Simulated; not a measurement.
Compare A (`BB(C)Cl`) with its isomer B (`BCBCl`).

Gas-phase electronic energies from the program, PBE0-D4/def2-TZVP geometries. CBS: MP2 limit from def2 TZ/QZ plus the TZ coupled-cluster correction, frozen cores. DFT in def2-TZVPP. B3LYP here is the variant with VWN-RPA as its local correlation; programs differ in this. One conformer a species, not always the lowest.

A:

Z-matrix (Å, degrees):
```
C
B 1 1.555
H 1 1.093 2 112.7
H 1 1.099 2 106.8 3 116.6
H 1 1.092 2 113.8 3 -125.7
Cl 2 1.778 1 118.5 3 -34.3
B 2 1.658 1 131.1 3 148.0
H 7 1.199 2 121.3 1 -94.1
H 7 1.198 2 121.9 1 89.1
```

B:

Z-matrix (Å, degrees):
```
C
B 1 1.549
B 1 1.554 2 108.2
H 1 1.089 2 114.0 3 128.9
H 1 1.104 2 103.3 3 -109.9
Cl 2 1.749 1 121.1 3 -111.6
H 2 1.193 1 122.5 3 66.9
H 3 1.197 1 119.8 2 -60.2
H 3 1.196 1 121.2 2 118.9
```

Q: Which isomer does CCSD(T)/CBS put lower? Give the gap. (Best estimate.)

A: the program gave: B, by 29.1 kJ/mol.

Q: Give E(B) − E(A) in kJ/mol with PBE0-D4, BLYP-D4, CCSD/def2-TZVPP, CCSD(T)/def2-TZVPP, MP2/def2-TZVPP, B3LYP, ωB97M-V. (Best estimate.)

A: the program gave: PBE0-D4 -25.5, BLYP-D4 -23.3, CCSD/def2-TZVPP -29.3, CCSD(T)/def2-TZVPP -30.3, MP2/def2-TZVPP -35.3, B3LYP -25.3, ωB97M-V -30.9. None reverses the order clearly.

Q: Does the order hold for the free energy at 298.15 K (harmonic terms from PBE0-D4)? (Estimate.)

A: The calculation gave: Yes: G(B) − G(A) = -27.9 kJ/mol, for one conformer each.

Largest T1 diagnostic: 0.012.

Leaving LDA and LC-ωPBE aside and taking each functional with its dispersion term where it has one, the values, not all of them listed here, spread over 9.6 kJ/mol, from ωB97M-V to B97M-V. LDA lies −3.9 kJ/mol from PBE without D4. At CCSD(T), def2-SVP lies −5.4 kJ/mol from the extrapolated value and def2-TZVPP −1.2 kJ/mol.

Wall times of runs on species here (9 atoms): BLYP-D4/def2-TZVPP single point (2 runs), 2.5 to 2.8 s each; LC-wPBE/def2-TZVPP single point (2 runs), 3 s each; PBE0-D4/def2-TZVPP single point (2 runs), 3.3 s each; wB97M-V/def2-TZVPP single point (2 runs), 13 s each; PBE0-D4/def2-TZVP relaxation (2 runs), 43 to 60 s each; PBE0-D4/def2-TZVP vibrational analysis (2 runs), 2 to 2.2 min each. They ran on 2 threads of Arm Neoverse V1. The hosts were shared, and the program was a development build.
